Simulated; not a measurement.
A nudged elastic band was laid between two geometries of Cl2H2O2Zr + H2 (9 atoms, charge 0, multiplicity 1).

These are results of an electronic-structure code, RKS PBE-D4/def2-SVP, not measurements.

| Item | Value |
| --- | --- |
| movable images | 5 |
| climbing image | yes |
| spring | 5.0 eV/Å² |
| optimiser | quadratic models (default) |
| start path | through a guess of the saddle point |
| force threshold | 0.03 eV/Å |
| iteration limit | 60 |
| end points | relaxed |

Image 0:

```xyz
9
Properties=species:S:1:pos:R:3
Zr -0.245 -0.322 -0.090
O -0.172 -0.013 1.795
H -0.232 -0.003 2.760
Cl 1.961 -0.608 -0.914
Cl -1.309 1.523 -1.137
O -1.247 -1.898 -0.468
H -1.769 -2.706 -0.568
H 1.643 2.790 1.924
H 1.222 2.148 1.969
```

Image 6:

```xyz
9
Properties=species:S:1:pos:R:3
Zr 0.262 0.022 -0.067
O -0.544 0.698 2.045
H -1.016 1.545 1.884
Cl 1.634 -0.053 -1.988
Cl -1.233 1.852 -0.598
O -0.390 -1.745 0.191
H -0.828 -2.607 0.142
H 1.717 0.285 1.088
H 0.250 0.914 2.575
```

Which bonds break or form, and what moves?

Bonds broken: H8–H9. Bonds formed: Zr1–H8, O2–H9. Cl2H2O2Zr + H2 becomes Cl2H4O2Zr.

Give the energies along the band, and the barrier.

The run converged. The highest image is number 5 of 0 to 6, 27.4 kcal/mol above the first end and 5.4 kcal/mol above the last; the last end lies 22.0 kcal/mol above the first. Beside the main top the profile has a ripple of under 15 meV (maxima at images 2, 5), which may be a very shallow well or noise. A vibrational analysis at the climbing image gives one clearly imaginary mode, 862i cm⁻¹: a first-order saddle point. The orbitals stay closed-shell, which can raise the energy where a bond breaks towards radicals; this wasn't checked here.

```json
{"image": "0", "path coordinate (Å)": "0.00", "energy (kcal/mol)": "0.0", "H8–H9 (Å)": "0.77", "Zr1–H8 (Å)": "4.16", "O2–H9 (Å)": "2.58"}
{"image": "1", "path coordinate (Å)": "1.80", "energy (kcal/mol)": "0.1", "H8–H9 (Å)": "0.77", "Zr1–H8 (Å)": "3.78", "O2–H9 (Å)": "3.68"}
{"image": "2", "path coordinate (Å)": "3.60", "energy (kcal/mol)": "0.2", "H8–H9 (Å)": "0.77", "Zr1–H8 (Å)": "3.93", "O2–H9 (Å)": "3.63"}
{"image": "3", "path coordinate (Å)": "5.40", "energy (kcal/mol)": "0.1", "H8–H9 (Å)": "0.77", "Zr1–H8 (Å)": "3.89", "O2–H9 (Å)": "3.93"}
{"image": "4", "path coordinate (Å)": "7.20", "energy (kcal/mol)": "1.9", "H8–H9 (Å)": "0.77", "Zr1–H8 (Å)": "3.01", "O2–H9 (Å)": "2.34"}
{"image": "5", "path coordinate (Å)": "9.00", "energy (kcal/mol)": "27.4", "H8–H9 (Å)": "1.07", "Zr1–H8 (Å)": "2.03", "O2–H9 (Å)": "1.22"}
{"image": "6", "path coordinate (Å)": "10.27", "energy (kcal/mol)": "22.0", "H8–H9 (Å)": "2.18", "Zr1–H8 (Å)": "1.88", "O2–H9 (Å)": "0.98"}
```

What is the geometry of the highest image?


```xyz
9
Properties=species:S:1:pos:R:3:forces:R:3
Zr 0.039 0.063 0.078 0.00 -0.01 0.00
O -0.489 0.740 2.083 0.01 0.00 0.00
H -0.783 1.663 2.212 0.00 0.01 0.00
Cl 1.758 0.255 -1.543 0.00 0.00 0.00
Cl -1.536 1.611 -0.810 0.00 0.00 0.00
O -0.540 -1.745 0.074 0.00 0.01 0.00
H -0.869 -2.612 -0.205 0.00 0.00 0.00
H 1.553 0.306 1.403 0.00 0.00 0.00
H 0.719 0.632 1.980 0.00 0.00 0.00
```

The band took 32 iterations and of the order of 15 core-minutes.

Run time: 4.1 min on 4 threads of Arm Neoverse V1 (shared host), peak memory 0.18 GiB.
